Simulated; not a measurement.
Q: Charge is removed step by step from the 7s1/2 level of Og, starting from [Rn] 5f14 6d10 7s2 7p6. Calculated with a radial shooting solver on a logarithmic mesh with Libxc functionals: Dirac Kohn-Sham, PBE, spin-unpolarised, spherical densities, finite nucleus; Fermi nuclear charge, rms radius 6.14 fm (estimated from 0.836 A^(1/3) + 0.57 fm). At the starting occupation the eigenvalue is -26.988 eV. Estimate the energy to remove one whole electron from this level, the eigenvalue at the end, and how far E(n) bends from a straight line.

A: Delta-SCF 31.766 eV; final eigenvalue -36.738 eV; the deviation from the straight line is -1.221 eV at 0.5 electron removed, the largest on the grid computed. Slater's transition state (half an electron removed) gives 31.718 eV. Integrating minus the eigenvalue over the occupation (Janak's theorem) gives 31.766 eV. The mean slope of the eigenvalue, de/dn, is 9.75 eV per electron.

Run times: 11 timed runs behind this took 0.2 to 0.21 s of wall time each (median 0.2 s), on one thread (processor not recorded).
